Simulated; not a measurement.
Species: No III. Configuration: [Rn] 5f14.

Method: scalar-relativistic Kohn-Sham, LDA (Slater exchange, VWN5 correlation), spin-polarised, spherical densities, finite nucleus; Fermi nuclear charge, rms radius 5.9 fm (estimated from 0.836 A^(1/3) + 0.57 fm); computed with a radial shooting solver on a logarithmic mesh with Libxc functionals.

Energy parts (eV):
part                       energy
total                  -993856.68
kinetic                1227679.40
electron-nucleus      -2569803.72
Hartree                 363344.80
exchange-correlation    -15077.16

Orbitals (lengths in bohr, moments of r in powers of bohr; <r^-3> diverges for s and p1/2; r(max) is where P^2 peaks; r(90%) holds 90 % of the orbital's charge):
| orbital | occ. | eigenvalue (eV) | <r^2> | r(90%) | <r^-3> | r(max) |
|---|---|---|---|---|---|---|
| 1s | 2 | -149845.9 | 0.0001929 | 0.0218 | - | 0.006640 |
| 2s | 2 | -29207.95 | 0.002841 | 0.0766 | - | 0.04087 |
| 2p | 6 | -23266.67 | 0.002707 | 0.0770 | 74660 | 0.03613 |
| 3s | 2 | -7616.837 | 0.01827 | 0.186 | - | 0.1167 |
| 3p | 6 | -6005.200 | 0.02053 | 0.199 | 18870 | 0.1222 |
| 3d | 10 | -4822.945 | 0.01727 | 0.188 | 1885 | 0.1004 |
| 4s | 2 | -2058.959 | 0.08254 | 0.386 | - | 0.2586 |
| 4p | 6 | -1534.828 | 0.09953 | 0.427 | 5237 | 0.2817 |
| 4d | 10 | -1084.587 | 0.1074 | 0.451 | 486.1 | 0.2841 |
| 4f | 14 | -634.7657 | 0.1006 | 0.451 | 112.7 | 0.2419 |
| 5s | 2 | -487.3883 | 0.3324 | 0.768 | - | 0.5233 |
| 5p | 6 | -317.5956 | 0.4330 | 0.882 | 1384 | 0.5882 |
| 5d | 10 | -161.8002 | 0.5826 | 1.04 | 108.1 | 0.6544 |
| 5f | 14 | -21.2294 | 1.357 | 1.69 | 13.22 | 0.7855 |
| 6s | 2 | -79.3066 | 1.625 | 1.72 | - | 1.096 |
| 6p | 6 | -41.1398 | 2.716 | 2.26 | 197.6 | 1.351 |
| 6d | 0 | -13.1384 | 7.729 | 3.94 | 5.752 | 2.068 |
| 7s | 0 | -16.2262 | 10.66 | 4.42 | - | 2.758 |

The highest occupied level is 5f at -21.229 eV. Summed over all electrons, <r^2> = 51.23 bohr^2, which gives a Langevin (diamagnetic) susceptibility term of -40.6 x 10^-6 cm^3/mol. For comparison, the ionisation energy in NIST's Atomic Spectra Database is 25.8 eV (semi-empirical). In exact Kohn-Sham theory the highest level is minus the ionisation energy, but local and semilocal functionals leave it too shallow, through self-interaction and a potential that decays too fast; potentials with the right tail come closer.

Beside tabulated values, note that scalar-relativistic runs lack spin-orbit coupling.

Cost: the run behind this took 0.35 s of wall time on one thread (processor not recorded).
